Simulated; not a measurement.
Relaxations of different proposals for one formula. W(O)2(OH)2, drawn as [O]=[W](=[O])([OH])[OH]. Multiplicity 1 throughout.

Atoms are numbered as in this geometry, which each start damages in one way:

```xyz
7

W      0.4456     0.0031     0.0580
O      1.5691     0.7887    -0.9389
O      1.2294    -0.7955     1.3313
O     -0.5182    -1.2320    -0.9527
H     -0.7949    -1.9634    -1.5209
O     -0.7563     1.2420     0.7598
H     -1.1749     1.9571     1.2635
```
Charge 0, spin multiplicity 1.

Calculation: PBE0/def2-TZVP with def2 ECPs, restricted.

```
                                          start  first stationary point  final structure  point group  ΔE (kcal/mol)
-  --------------------------------------------  ----------------------  ---------------  -----------  -------------
A                 bond W1-O2 stretched by 0.9 A                 minimum       same bonds           C2            0.0
B  every atom displaced at random, sigma 0.20 A                 minimum       same bonds           C2            0.0
C  every atom displaced at random, sigma 0.10 A                 minimum       same bonds           C2            0.0
D                 bond O4-H5 stretched by 0.5 A                 minimum       same bonds           C2            0.0
E                all coordinates scaled by 0.88                 minimum       same bonds           C2            0.0
F                all coordinates scaled by 1.25                 minimum       same bonds           C2            0.0
```

ΔE is the electronic energy of the final structure above the lowest one found. Bonds are judged by distance (1.2 times the sum of covalent radii, 1.32 for bridging hydrogen, 1.5 where pieces are held stiffly; atoms across a flat four-ring of two O, N, S or halogen bridges, and doubly bridged s-block atoms, are not joined). These are local relaxations, not a global search.
Spin–orbit coupling is left out, which matters for heavy atoms.
